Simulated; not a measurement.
Values are calculated unless marked as measured or tabulated.
Ge3+, configuration [Ar] 3d10 4s1.

Code: a radial shooting solver on a logarithmic mesh with Libxc functionals. Model: Dirac Kohn-Sham, RPBE, spin-unpolarised, spherical densities, point nucleus.

Energy parts (hartree):
| part | energy |
|---|---|
| total | -2097.04959 |
| kinetic | 2141.56854 |
| electron-nucleus | -5024.63882 |
| Hartree | 865.01999 |
| exchange-correlation | -78.99930 |

Orbitals (lengths in bohr, moments of r in powers of bohr; r(90%) holds 90 % of the orbital's charge):
| orbital | occ. | eigenvalue (hartree) | <r> | r(90%) | <r^2> | small-component weight |
|---|---|---|---|---|---|---|
| 1s1/2 | 2 | -404.0051 | 0.04699 | 0.0840 | 0.002972 | 1.34e-02 |
| 2s1/2 | 2 | -51.64710 | 0.2097 | 0.325 | 0.05195 | 2.60e-03 |
| 2p1/2 | 2 | -46.06725 | 0.1812 | 0.297 | 0.04033 | 2.58e-03 |
| 2p3/2 | 4 | -44.89585 | 0.1848 | 0.302 | 0.04182 | 2.53e-03 |
| 3s1/2 | 2 | -7.44124 | 0.6238 | 0.933 | 0.4489 | 5.95e-04 |
| 3p1/2 | 2 | -5.60127 | 0.6392 | 0.982 | 0.4808 | 5.44e-04 |
| 3p3/2 | 4 | -5.44424 | 0.6498 | 0.999 | 0.4967 | 5.30e-04 |
| 3d3/2 | 4 | -2.32728 | 0.7213 | 1.22 | 0.6592 | 4.05e-04 |
| 3d5/2 | 6 | -2.30552 | 0.7260 | 1.22 | 0.6680 | 4.01e-04 |
| 4s1/2 | 1 | -1.47668 | 1.857 | 2.73 | 3.908 | 8.92e-05 |

The highest occupied level is 4s1/2 at -40.182 eV. The density falls to 0.001 e/bohr^3 at r = 3.06 bohr. Summed over all electrons, <r^2> = 14.76 bohr^2, which gives a Langevin (diamagnetic) susceptibility term of -11.7 x 10^-6 cm^3/mol.

The run behind this took 0.11 s of wall time on one thread (processor not recorded).
